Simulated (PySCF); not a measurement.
**Telling isomers of C4H6ClF3Si apart by NMR**

PySCF 2.14 calculation with σ from GIAO-PBE0/pcSseg-1 and GFN2-xTB geometry; equivalent nuclei averaged, no relativistic terms, a single conformation, no solvent.

Chemical shifts δ = σref − σ; TMS for 1H (31.72 ppm) and 13C (186.93 ppm), all at this level. Splittings of carbon signals by F and P are missing where no couplings were computed. Where no couplings were computed, multiplicities follow the n + 1 count of equivalent neighbours, and m marks all less simple cases (inequivalent or close neighbours, rings, F or P nearby). Shifts are as computed. Against solution values, carbons near 30 ppm lie about +3 ppm off and those near 130 ppm about +5 ppm; carbons on Cl a further +6 ppm. Of 1309 compounds with measured shifts, 239 miss one by over three times the rms of a fit or turn the order of signals round; such compounds aren't used in these exercises. Carbons bonded to Cl come out too deshielded.

(1) Tabulate the signals of `FC(F)(F)[C@@H]1CC[Si@H]1Cl`, `FC(F)(F)[Si@H]1C[C@H](Cl)C1`, `C=C([SiH2]CCl)C(F)(F)F` and their relative energies.

(2) What is the quickest way to tell FC(F)(F)[C@@H]1CC[Si@H]1Cl from C=C([SiH2]CCl)C(F)(F)F?

(3) What is the quickest way to tell FC(F)(F)[C@@H]1CC[Si@H]1Cl from FC(F)(F)[Si@H]1C[C@H](Cl)C1?

(4) What is the quickest way to tell FC(F)(F)[Si@H]1C[C@H](Cl)C1 from C=C([SiH2]CCl)C(F)(F)F?

Answers

(1) 
| SMILES | carbon types | δC | δH | E rel. (kcal/mol) |
| --- | --- | --- | --- | --- |
| FC(F)(F)[C@@H]1CC[Si@H]1Cl | 1×C 1×CH 2×CH2 | 137.3, 45.8, 21.2, 17.8 | 5.75 (m, 1H), 2.75 (m, 1H), 2.34 (m, 1H), 2.17 (m, 1H), 1.78 (m, 1H), 1.77 (m, 1H) | 0.0 |
| FC(F)(F)[Si@H]1C[C@H](Cl)C1 | 1×C 1×CH 2×CH2 | 138.7, 60.2, 30.0 | 5.30 (m, 1H), 4.67 (m, 1H), 2.60 (m, 2H), 1.75 (m, 2H) | 39.9 |
| C=C([SiH2]CCl)C(F)(F)F | 2×C 2×CH2 | 143.3, 141.1, 133.9, 29.0 | 7.02 (m, 1H), 6.74 (m, 1H), 4.70 (t, 2H), 3.17 (t, 2H) | 43.1 |

Energies are electronic energies at PBE0/pcSseg-1 on these geometries, without zero-point or thermal terms, each for the one conformer computed, which needn't be the lowest.

(2) Both give the same number of carbon signals, but DEPT or the intensities differ. The first has an sp3 CH bonded to Si at 45.8 ppm, the second a terminal =CH2 carbon at 143.3 ppm. Their most deshielded carbons lie at 137.3 and 143.3 ppm. In the proton spectra the most deshielded non-exchanging signals are 5.75 (m, 1H) and 7.02 (m, 1H).

(3) Count the carbon signals: 4 against 3. The first has an sp3 CH bonded to Si at 45.8 ppm, the second an sp3 CH bonded to Cl at 60.2 ppm. Their most deshielded carbons lie at 137.3 and 138.7 ppm. In the proton spectra the most deshielded non-exchanging signals are 5.75 (m, 1H) and 5.30 (m, 1H).

(4) Count the carbon signals: 3 against 4. The first has an sp3 CH bonded to Cl at 60.2 ppm, the second a terminal =CH2 carbon at 143.3 ppm. Their most deshielded carbons lie at 138.7 and 143.3 ppm. In the proton spectra the most deshielded non-exchanging signals are 5.30 (m, 1H) and 7.02 (m, 1H).

Cost: 3 timed runs behind this (PBE0/pcSseg-1 NMR shielding; inputs of 15 atoms) took 60 to 64 s of wall time each, on one thread of Arm Neoverse N1. The hosts were shared, so the times are rough.
